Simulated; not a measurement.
Species: Ca3+. Configuration: [Ne] 3s2 3p5 (the NIST ground configuration).

Calculated with a radial shooting solver on a logarithmic mesh with Libxc functionals: scalar-relativistic Kohn-Sham, BLYP, spin-polarised, spherical densities, finite nucleus; open shells are filled with parallel spins first; Fermi nuclear charge, rms radius 3.4776 fm.

Energy parts (eV):
total: -18450.114
kinetic: 18577.931
electron-nucleus: -43240.089
Hartree: 7172.557
exchange-correlation: -960.513

Orbitals (lengths in bohr, moments of r in powers of bohr; <r^-3> diverges for s and p1/2; r(max) is where P^2 peaks):
| orbital | occ. | eigenvalue (eV) | <r> | <r^-3> | <r^2> | r(max) |
|---|---|---|---|---|---|---|
| 1s up | 1 | -3988.032 | 0.07684 | - | 0.007942 | 0.05028 |
| 1s down | 1 | -3987.718 | 0.07684 | - | 0.007941 | 0.05028 |
| 2s up | 1 | -450.0937 | 0.3642 | - | 0.1571 | 0.2998 |
| 2s down | 1 | -449.8358 | 0.3642 | - | 0.1571 | 0.2999 |
| 2p up | 3 | -370.8527 | 0.3274 | 187.6 | 0.1327 | 0.2462 |
| 2p down | 3 | -370.4760 | 0.3274 | 187.5 | 0.1326 | 0.2463 |
| 3s up | 1 | -79.8062 | 1.122 | - | 1.445 | 0.9795 |
| 3s down | 1 | -78.3507 | 1.125 | - | 1.455 | 0.9800 |
| 3p up | 3 | -60.1571 | 1.204 | 21.96 | 1.691 | 1.022 |
| 3p down | 2 | -58.7784 | 1.210 | 21.79 | 1.713 | 1.024 |
| 3d up | 0 | -31.4106 | 1.450 | 1.624 | 2.570 | 1.091 |
| 3d down | 0 | -30.3141 | 1.477 | 1.589 | 2.676 | 1.099 |
| 4s up | 0 | -24.5318 | 2.828 | - | 8.979 | 2.625 |
| 4s down | 0 | -24.2687 | 2.852 | - | 9.126 | 2.648 |

The highest occupied level is 3p down at -58.778 eV. Summed over all electrons, <r^2> = 12.53 bohr^2, which gives a Langevin (diamagnetic) susceptibility term of -9.92 x 10^-6 cm^3/mol. The electron density at the nucleus is 6196 e/bohr^3 (large components only). Spin moment in Bohr magnetons: 1. For comparison, the ionisation energy in NIST's Atomic Spectra Database is 67.273 eV (semi-empirical). In exact Kohn-Sham theory the highest level is minus the ionisation energy, but local and semilocal functionals leave it too shallow, through self-interaction and a potential that decays too fast; potentials with the right tail come closer. The spin density at the nucleus is -0.0424 e/bohr^3 (1s -0.2702, 2s 0.1038, 3s 0.1240). The density falls to 0.001 e/bohr^3 at r = 2.82 bohr.

Cost: the run behind this took 0.23 s on one thread (processor not recorded).
